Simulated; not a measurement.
Task: All-electron atom: Pu XXIX in [Kr] 4d10 4f14 5s2 5p4. Method: scalar-relativistic Kohn-Sham, PBEsol, spin-polarised, spherical densities, finite nucleus; open shells are filled with parallel spins first (spin-orbit coupling, left out, can overturn this in heavy ions); Fermi nuclear charge, rms radius 5.8948 fm; computed with a radial shooting solver on a logarithmic mesh with Libxc functionals. Some entries of the table are withheld. Estimate them.

orbital  occ.  eigenvalue (eV)  r(max) (bohr)
1s up       1        -122913.9       0.007820
1s down     1        -122913.2       0.007820
2s up       1        -23800.26        0.04674
2s down     1        -23799.87        0.04674
2p up       3        -19776.19        0.04016
2p down     3        -19775.61        0.04016
3s up       1        -6609.750         0.1324
3s down     1        -6609.294         0.1324
3p up       3        -5497.074         0.1356
3p down     3        -5496.576         0.1356
3d up       5        -4562.184         0.1109
3d down     5        -4561.702         0.1109
4s up       1        -2242.577         0.2936
4s down     1        -2241.820         0.2936
4p up       3        -1876.156         0.3143
4p down     3        -1875.330         0.3143
4d up       5        -1518.801         0.3162
4d down     5        -1517.859         0.3162
4f up       7        -1145.971         0.2716
4f down     7        -1144.971         0.2716
5s up       1              (1)            (2)
5s down     1              (3)            (4)
5p up       3        -885.0322         0.6422
5p down     1        -880.1415         0.6413
5d up       0        -746.8289         0.6918
5d down     0        -742.0097         0.6913
6s up       0              (5)          1.036
6s down     0              (6)          1.038

Result: 
(1) 5s up eigenvalue (eV): -1015.466
(2) 5s up r(max) (bohr): 0.5887
(3) 5s down eigenvalue (eV): -1010.909
(4) 5s down r(max) (bohr): 0.5877
(5) 6s up eigenvalue (eV): -583.2999
(6) 6s down eigenvalue (eV): -580.9185

Time and hardware: the run behind this took 0.25 s (wall time) on one thread (processor not recorded).
